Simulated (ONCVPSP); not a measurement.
# einsteinium (Es), ONCV: configuration errors across variants

- Element: Es
- Generator: ONCVPSP 4.0.1
- Type: optimised norm-conserving Vanderbilt (ONCV)
- Functional: PBE
- Relativity: fully relativistic
- Frozen core: [Xe] 4f14
- Valence charge: 31
- Reference configuration: 5d10 5f10 6s2 6p6 6d1 7s2
- Partial waves: 6s+7s: rc 1.90 bohr, ncon 3, nbas 8, qcut 7.5 1/bohr, 2 projectors; 6p: rc 2.05 bohr, ncon 4, nbas 7, qcut 5.3 1/bohr, 3 projectors, debl 3.5 Ha; 5d+6d: rc 1.15 bohr, ncon 5, nbas 9, qcut 11.6 1/bohr, 2 projectors; 5f: rc 1.05 bohr, ncon 3, nbas 8, qcut 11 1/bohr, 2 projectors, debl 0.6 Ha
- Local potential: polynomial inside 0.90 bohr (lpopt 5, dvloc0 1 Ha)
- Core correction: Teter function, fcfact 5.75, rcfact 1.6

Open shells are filled in proportion to 2j + 1.

All-electron excitation energies from the reference (eV): (1) 5d10 5f11 6s2 6p6 6d0 7s2 -5.392; (2) 5d10 5f11 6s2 6p6 6d0 7s1 1.296; (3) 5d10 5f11 6s2 6p6 6d1 7s0 4.455.

4 further variants failed, have other tests or too few solved ones, and are left out.

A true bound ghost makes a file unfit for plane-wave use even where its test errors are small: the radial tests pick states by their node count and pass the ghost by.

Errors AE − PS in meV (a dash: test not solved or not reliable):

```tsv
change	(1)	(2)	(3)	bound ghosts	GHOST(+) flags above zero
base	+20	+24	+24	s, p3/2	f7/2, p1/2, f5/2
s: qcut 5.7; p: qcut 4; d: qcut 8.9; f: qcut 8.4	+64	+72	+76	s, f7/2, f5/2, p3/2	f7/2, p1/2, f5/2
s: qcut 6.7; p: qcut 4.7; d: qcut 10.3; f: qcut 9.8	+38	+43	+45	s, f5/2, p3/2	s, f7/2, p1/2, f5/2
```

Give the same row for: s: qcut 4.9; p: qcut 3.4; d: qcut 7.5; f: qcut 7.1.

+88, +99, +103; bound ghosts: s, f7/2, f5/2, p3/2; GHOST(+) flags above zero: s, f7/2, p1/2, f5/2.

Timing: 4 timed runs behind this needed 11 to 12 s of wall time each, on one thread (processor not recorded).
